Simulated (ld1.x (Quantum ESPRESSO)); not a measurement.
## Am (Z = 95): PAW pseudisation with PBE, fully relativistic reference atom.

ld1.x (Quantum ESPRESSO) 7.5 input, shortened:

```
&input
   title='Am', zed=95., rel=2, dft='PBE', iswitch=3,
   config='[Rn] 5f7 6d0 7s1.5 7p0.5', rel_dist='average'
 /
 &inputp
   pseudotype=3, lpaw=.true., tm=.true., lloc=-2, rcloc=3.25,
   nlcc=.true., rcore=2.55,
   which_augfun='BESSEL', rmatch_augfun=1.50
 /
6
6S  1  0   2.00   0.00  1.80  2.45  0.0
7S  2  0   1.50   0.00  1.80  2.45  0.0
6P  2  1   6.00   0.00  3.20  3.35  0.0
7P  3  1   0.50   0.00  3.20  3.35  0.0
6D  3  2   0.00   0.00  2.65  2.90  0.0
6D  3  2   0.00   0.25  2.65  2.90  0.0
 &test
   configts(1)='6s2 6p6 6d0 7s1.5 7p0.5'
 /
```

Open shells are filled in proportion to 2j + 1 (rel_dist='average').

Question: Does this generation succeed?

Answer: No. ld1.x (Quantum ESPRESSO) 7.5 stopped with "run_pseudo: Errors in PS-KS equation": the pseudo-atom solver did not find the valence states with the expected number of nodes, which is the usual sign of a ghost state. Before that it printed "Warning: n=3, l=1 expected 1 nodes, found 0".

Time and hardware: the run behind this lasted 1.8 s of wall time on one thread (processor not recorded).
